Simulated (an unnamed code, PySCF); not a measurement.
Energy difference R1 → P1, each structure at its B3LYP-D3(BJ)/def2-TZVP stationary point, reached from a drawn start; harmonic modes at that level show minima.
R1, GeH8O2Si (SMILES O.[SiH3][O][GeH3]) (charge 0, multiplicity 1):
```tsv
atom	x (Å)	y (Å)	z (Å)
Si	1.7757	-0.5757	-0.4114
O	0.2769	0.0095	-0.0715
Ge	-1.3211	-0.1987	-0.8860
H	2.2056	-0.1564	-1.7679
H	2.7067	-0.0268	0.5980
H	1.7941	-2.0577	-0.3532
H	-1.0301	-0.7904	-2.2783
H	-2.1484	-1.1560	-0.0243
H	-1.9325	1.2015	-0.9837
O	-1.0461	1.0306	2.2344
H	-0.3504	0.7381	1.6257
H	-0.9305	1.9820	2.3182
```
P1, GeH8O2Si (SMILES O[SiH3].[OH][GeH3]) (charge 0, multiplicity 1, Z-matrix in Å and degrees):
```
O
H 1 0.9608
Si 1 1.6661 2 118.62
H 3 1.4730 1 105.17 2 177.04
H 3 1.4807 4 110.78 1 -120.07
H 3 1.4817 4 110.72 5 -120.73
H 1 1.9246 2 117.58 3 -142.78
O 7 0.9692 1 167.35 2 170.31
Ge 8 1.7866 7 111.53 1 65.14
H 9 1.5344 8 104.85 7 -177.34
H 9 1.5438 10 110.93 8 119.24
H 9 1.5440 10 110.99 11 121.77
```

P less R. No zero-point or thermal terms; no spin–orbit coupling. One arrangement of each flexible species, with no search for the lowest. No counterpoise correction.

Cores are frozen in the correlated methods. In cc and def2 sets filled d and f shells under p-block atoms count as core.

Codes used: unnamed code (Gaussian basis) for Hartree–Fock, density functionals and correlated methods; PySCF for the D3/D4 terms. Each number belongs to the level named beside it.

| level | reaction energy (meV) |
|---|---|
| PBE-D4/def2-TZVPPD | 139.4 |
| BLYP-D3(BJ)/def2-TZVPPD | 159.0 |
| revPBE/def2-TZVPPD | 106.2 |
| revPBE-D3(BJ)/def2-TZVPPD | 139.7 |
| revPBE-D4/def2-TZVPPD | 146.0 |
| r2SCAN-D4/def2-TZVPPD | 159.1 |
| BHLYP-D3(BJ)/def2-TZVPPD | 198.6 |
| CAM-B3LYP/def2-TZVPPD | 144.3 |
| CCSD(T)/def2-TZVPPD | ? |

Question: Fill in the missing entries.

Answer: 
- CCSD(T)/def2-TZVPPD, reaction energy (meV): 188.3

The unnamed code is a quantum-chemistry and plane-wave program.
